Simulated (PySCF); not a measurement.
Order these species by their calculated properties.

All species are isolated and taken at one optimised geometry, non-relativistic unless stated; the electronic structure was computed with PySCF and density fitting.

The conformers computed, where there is a choice (atom-mapped SMILES and torsion angles):
- `[CH3:1][CH2:2][C:3]([C:4](=[O:5])[Cl:6])=[C:7]([SiH3:8])[SiH3:9]`: C1–C2–C3–C4 -82°, C2–C3–C4–O5 178°
- `[CH3:1][C:2](=[O:3])[N:4]([CH3:5])[SiH2:6][O:7][SiH3:8]`: C1–C2–N4–C5 0°, C2–N4–Si6–O7 180°, N4–Si6–O7–Si8 180°
- `[CH3:1][O:2][CH2:3][C@:4]([CH3:5])([O-:6])[C:7]([CH3:8])=[S:9]`: C1–O2–C3–C4 67°, O2–C3–C4–C5 53°, C3–C4–C7–C8 -72°
- `[CH3:1][N:2]([CH3:3])[C:4](=[O:5])[SiH2:6][O:7][SiH3:8]`: C1–N2–C4–O5 -1°, N2–C4–Si6–O7 -178°, C4–Si6–O7–Si8 -1°

The conformers of `C=CC[C@@H]1C[SiH2]O[Si@@H]1Cl`, `C=NC[SiH2][Si@H](O)OC`, `C=C[SiH2]N[Si@@H](P)C1CC1` and `CCCC[C+]1CCCC1` aren't listed.

(1) Rank by HOMO energy, lowest first (PBE0/pcSseg-1 at GFN2-xTB geometries).
A. `C=C[SiH2]N[Si@@H](P)C1CC1`
B. `C=NC[SiH2][Si@H](O)OC`
C. `C=CC[C@@H]1C[SiH2]O[Si@@H]1Cl`
D. `C(CC)(C(=O)Cl)=C([SiH3])[SiH3]`
E. `CCCC[C+]1CCCC1`

(2) Give the two extremes of that set in hartree.

(3) Rank by smallest rotational constant, lowest first (GFN2-xTB).
A. `CC(=O)N(C)[SiH2]O[SiH3]`
B. `COC[C@](C)([O-])C(C)=S`
C. `CN(C)C(=O)[SiH2]O[SiH3]`
D. `CCC(C(=O)Cl)=C([SiH3])[SiH3]`

(4) Rank by HOMO–LUMO gap, lowest first (PBE0/pcSseg-1 at GFN2-xTB geometries).
A. `CC(=O)N(C)[SiH2]O[SiH3]`
B. `C1CCC[C+]1CCCC`
C. `C=C[SiH2]N[Si@@H](P)C1CC1`
D. `CCC(C(=O)Cl)=C([SiH3])[SiH3]`
E. `C=NC[SiH2][Si@H](O)OC`
F. `Cl[Si@H]1O[SiH2]C[C@H]1CC=C`

Answers

(1) E (-13.08 eV), D (-8.30 eV), C (-7.60 eV), B (-7.46 eV), A (-7.00 eV).

(2) `CCCC[C+]1CCCC1`: -0.481 Eh; `C=C[SiH2]N[Si@@H](P)C1CC1`: -0.257 Eh.

(3) D (0.504 GHz), A (0.606 GHz), C (0.669 GHz), B (0.834 GHz).

(4) B (5.17 eV), D (5.52 eV), C (6.57 eV), E (6.79 eV), F (7.73 eV), A (7.86 eV).

Time and hardware: 8 timed runs behind this (PBE0/pcSseg-1 NMR shielding; inputs of 19 to 26 atoms) took 37 to 70 s of wall time each (median 58 s), on one thread of various Arm Neoverse and Intel Xeon processors (where recorded). Some hosts were shared, so the times are rough.
